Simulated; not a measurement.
Isolated molecules relaxed with PBE0-D4/def2-TZVP; ΔE leaves out vibrations. CCSD(T)/CBS is the MP2 limit (def2-TZVPP, def2-QZVPP) plus CCSD(T) − MP2 in def2-TZVPP, frozen cores. DFT in def2-TZVPP. B3LYP here is the variant with VWN-RPA as its local correlation; programs differ in this. Each species was taken in one conformer, which may not be the lowest.

`CC(N)[SiH2]F` + `CCF` → `CC(F)[SiH2]F` + `CCN`  (formal exchange of groups at the Si–C bond)

| level | ΔE (kJ/mol) | difference from CCSD(T)/CBS |
| --- | --- | --- |
| PBE-D4 | 11.8 | 0.5 |
| r2SCAN-D4 | 11.3 | 0.0 |
| PBE0-D4 | 12.0 | 0.7 |
| B3LYP-D4 | 10.4 | -0.9 |
| B2PLYP | 9.7 | -1.6 |
| r2SCAN | 10.8 | -0.5 |
| PBE0 | 10.5 | -0.8 |
| MP2/def2-TZVPP | 13.6 | 2.3 |
| SCS-MP2/def2-TZVPP | 11.7 | 0.4 |
| CCSD/def2-TZVPP | 10.7 | -0.6 |
| CCSD(T)/def2-TZVPP | 11.5 | 0.2 |
| HF/def2-QZVPP | 7.0 | -4.3 |
| MP2/def2-QZVPP | 13.4 | 2.1 |
| SCS-MP2/def2-QZVPP | 11.5 | 0.2 |
| HF/CBS(def2) | 7.0 | -4.3 |
| CCSD/CBS(def2) | 10.4 | -0.9 |
| CCSD(T)/CBS | 11.3 | 0 |

Largest T1 diagnostic among the species: 0.011.

In def2-TZVPP, CCSD(T) changes the Hartree–Fock value by +4.5 kJ/mol (the triples alone add +0.8 kJ/mol) and MP2 changes it by +6.5 kJ/mol.

CCSD(T)/CBS has its own doubt, a few kJ/mol and more with outer-core shells, so smaller differences from it don't rank the levels.

Wall times of runs on species here (8 to 13 atoms): PBE-D4/def2-TZVPP single point (4 runs), 1.2 to 2 s each; B3LYP-D4/def2-TZVPP single point (4 runs), 1.6 to 3.7 s each; PBE0-D4/def2-TZVP relaxation (4 runs), 7.5 to 24 s each; CCSD(T)/def2-TZVPP single point (4 runs), 9.5 s to 2.2 min each. They ran on 2 to 4 threads of Arm Neoverse V2 or Intel Xeon Platinum 8488C (where recorded). Some hosts were shared, and the program was a development build.
